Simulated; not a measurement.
Species: No18+. Configuration: [Hg] 5f4. Calculated with a radial shooting solver on a logarithmic mesh with Libxc functionals: Dirac Kohn-Sham, exchange-only PBE, spin-unpolarised, spherical densities, finite nucleus; open shells fill j = l - 1/2 first; Fermi nuclear charge, rms radius 5.9 fm (estimated from 0.836 A^(1/3) + 0.57 fm).

Radial electron density D(r) = 4 pi r^2 rho(r):

```
   r/bohr * D(r) (the largest magnitude, 203, reaches the edge; | marks zero)
0.0006522 |      *
0.0007472 |       *
0.0008561 |        *
0.0009887 |          *
 0.001133 |            *
 0.001308 |              *
 0.001499 |                *
 0.001717 |                   *
 0.001983 |                      *
 0.002272 |                         *
 0.002603 |                            *
 0.003006 |                                *
 0.003444 |                                   *
 0.003946 |                                      *
 0.004557 |                                         *
 0.005221 |                                           *
 0.006029 |                                            *
 0.006908 |                                             *
 0.007914 |                                             *
  0.00914 |                                            *
  0.01047 |                                          *
    0.012 |                                        *
  0.01385 |                                       *
  0.01587 |                                       *
  0.01819 |                                        *
    0.021 |                                          *
  0.02406 |                                              *
  0.02779 |                                                  *
  0.03184 |                                                     *
  0.03648 |                                                      *
  0.04212 |                                                    *
  0.04826 |                                                 *
  0.05529 |                                              *
  0.06386 |                                            *
  0.07316 |                                              *
  0.08449 |                                                  *
   0.0968 |                                                     *
   0.1109 |                                                     *
   0.1281 |                                               *
   0.1467 |                                        *
   0.1681 |                                   *
   0.1942 |                                    *
   0.2224 |                                       *
   0.2548 |                                        *
   0.2943 |                                   *
   0.3372 |                           *
   0.3894 |                   *
   0.4461 |               *
   0.5111 |             *
   0.5903 |             *
   0.6763 |           *
   0.7748 |        *
   0.8948 |     *
    1.025 |  *
    1.175 | *
    1.356 |*
    1.554 *
    1.795 *
    2.056 *
    2.356 *
    2.721 *
```

D(r) has 4 maxima, at r = 0.00713, 0.0359, 0.102, 0.247 bohr, and minima at 0.0155, 0.0633, 0.178 bohr, inside which lie 2.13, 10.76, 30.22 electrons.

Timing: the run behind this needed 0.18 s on one thread (processor not recorded).
